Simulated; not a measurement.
Ionisation ladder of tin, from Sn5+ to Sn17+. Each ion is in the ground configuration listed by NIST, and IE = E(next ion) - E(this ion). Calculated with a radial shooting solver on a logarithmic mesh with Libxc functionals: Dirac Kohn-Sham, BLYP, spin-unpolarised, spherical densities, finite nucleus; open shells fill j = l - 1/2 first; Fermi nuclear charge, rms radius 4.6519 fm.

species	configuration	E (hartree)	IE, Delta-SCF (eV)	-e(HOMO) (eV)	HOMO	<r> HOMO (bohr)	IE, NIST (eV)	kind	error (eV)
Sn5+	[Kr] 4d9	-6173.23477	95.739	85.892	4d5/2	1.04	94	theory	+1.739
Sn6+	[Kr] 4d8	-6169.71643	116.08	105.75	4d5/2	1.01	113	theory	+3.2
Sn7+	[Kr] 4d7	-6165.45051	137.34	126.56	4d5/2	0.986	135	theory	+2.3
Sn8+	[Kr] 4d6	-6160.40322	159.47	148.27	4d5/2	0.962	156	theory	+3.5
Sn9+	[Kr] 4d5	-6154.54295	182.40	170.80	4d5/2	0.940	184	theory	-1.6
Sn10+	[Kr] 4d4	-6147.83982	207.70	195.64	4d3/2	0.912	208	theory	-0.3
Sn11+	[Kr] 4d3	-6140.20693	232.31	219.88	4d3/2	0.893	232	theory	+0.3
Sn12+	[Kr] 4d2	-6131.66961	257.64	244.86	4d3/2	0.875	258	theory	-0.4
Sn13+	[Kr] 4d1	-6122.20144	283.66	270.54	4d3/2	0.858	282	theory	+1.7
Sn14+	[Kr]	-6111.77697	380.60	366.51	4p3/2	0.797	379	theory	+1.6
Sn15+	[Ar] 3d10 4s2 4p5	-6097.79016	409.08	394.77	4p3/2	0.787	407	theory	+2.1
Sn16+	[Ar] 3d10 4s2 4p4	-6082.75684	437.98	423.46	4p3/2	0.778	437	theory	+1.0
Sn17+	[Ar] 3d10 4s2 4p3	-6066.66132	467.28	452.57	4p3/2	0.768	466	theory	+1.3

Reference values: NIST Atomic Spectra Database (exp. = measured, semi-emp. = semi-empirical, theory = theoretical value adopted there). The ionisation energy per charge of the ion left behind rises most, in proportion, at Sn14+ ([Kr]), from 20.262 to 25.373 eV. Spin polarisation and multiplet splitting are left out, so open shells lie too high by an amount that depends on their filling.

Beside tabulated values, note that spin-unpolarised runs miss the spin-polarisation part of the exchange energy of open shells.

Time and hardware: 14 timed runs behind this needed 0.09 to 3.9 s of wall time each (median 0.11 s), on one thread (processor not recorded).
